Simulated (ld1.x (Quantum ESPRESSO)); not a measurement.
**Mo: excitation energies, all-electron against TM**

| Property | Result |
| --- | --- |
| Element | molybdenum |
| Generator | ld1.x (Quantum ESPRESSO) 7.5 |
| Type | norm-conserving Troullier–Martins (Kleinman–Bylander form) |
| Functional | PBE |
| Relativity | non-relativistic |
| Frozen core | [Kr] |
| Valence charge | 6 |
| Reference configuration | 4d4 5s0 5p0 (charge +2) |
| Partial waves | 5s (bound, empty): rc 2.70 bohr; 5p (bound, empty): rc 3.32 bohr; 4d (bound): rc 2.10 bohr |
| Local potential | all-electron potential smoothed inside 3.35 bohr (lloc = -2) |
| Core correction | none |

Energies are relative to the spin-unpolarised reference configuration 4d4 5s0 5p0; without spin polarisation the order of configurations can differ from experiment.

```
valence configuration  charge  ΔE all-electron (eV)  error AE − PS (meV)
          4d5 5s1 5p0       0               -22.200                  +72
          4d5 5s0 5p0      +1               -15.683                  -75
          4d3 5s0 5p0      +3                27.101                  -98
        4d5 5s0.5 5p0    +0.5               -19.639                 -3.5
          4d5 5s0 5p1       0               -19.351                  +20
          4d4 5s1 5p1       0               -18.133                 +169
          4d4 5s2 5p0       0               -21.386                 +223
```

Levels in the configuration 4d4 5s1 5p1:

| level | all-electron (eV) | pseudo (eV) |
| --- | --- | --- |
| 4d | -7.325 | -7.366 |
| 5s | -5.428 | -5.528 |
| 5p | -2.093 | -2.144 |

Cost: the run behind this needed 1.2 s of wall time on one thread (processor not recorded).
